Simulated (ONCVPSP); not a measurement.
**Plane-wave convergence, ONCV potential for gallium (Ga)**

Ga, optimised norm-conserving Vanderbilt (ONCV), made with ONCVPSP 4.0.1 (PBE, scalar-relativistic). Core [Ar], reference 3d10 4s1 (charge +2). Waves: 4s: rc 1.65 bohr, ncon 4, nbas 9, qcut 4.2 1/bohr, 2 projectors, debl 1 Ha; p scattering state at 0.46 Ha: rc 1.35 bohr, ncon 3, nbas 7, qcut 5.3 1/bohr, 2 projectors, debl 3.9 Ha; 3d: rc 0.85 bohr, ncon 5, nbas 10, qcut 16.1 1/bohr, 3 projectors, debl 2.3 Ha. Local part: polynomial inside 0.80 bohr (lpopt 5, dvloc0 0 Ha). Core correction: Teter function, fcfact 4.25, rcfact 1.25.

Task: For each optimised wave give the share of its norm inside rc, the residual kinetic energy above qcut (Ha) and the cutoffs (Ha) for errors of 10, 1, 0.1 and 0.01 mHa per electron.

Result:

```csv
wave,norm inside rc,residual KE,10 mHa,1 mHa,0.1 mHa,0.01 mHa
4s,0.301,3.8e-04,5.5,7.9,14.9,46.4
s projector 2,0.112,6.5e-04,5.4,8.1,67.5,111.8
p projector 1,0.058,1.1e-03,4.8,16.1,94.9,not reached
p projector 2,0.050,4.2e-02,63.1,127.6,not reached,not reached
3d,0.642,4.5e-04,104.9,123.2,332.4,521.9
d projector 2,0.033,6.7e-05,84.7,108.4,126.8,190.2
d projector 3,0.031,1.9e-04,92.6,116.2,135.1,226.7
```

The occupied waves need 123 Ha and 332 Ha for 1 and 0.1 mHa. Note: ghosts flagged at negative energy: s at -158.3 eV; GHOST(+) flagged for p at 122.5 eV. A true bound ghost makes a file unfit for plane-wave use.

Time and hardware: the ONCVPSP run behind this needed 5.2 s of wall time on one thread (processor not recorded).
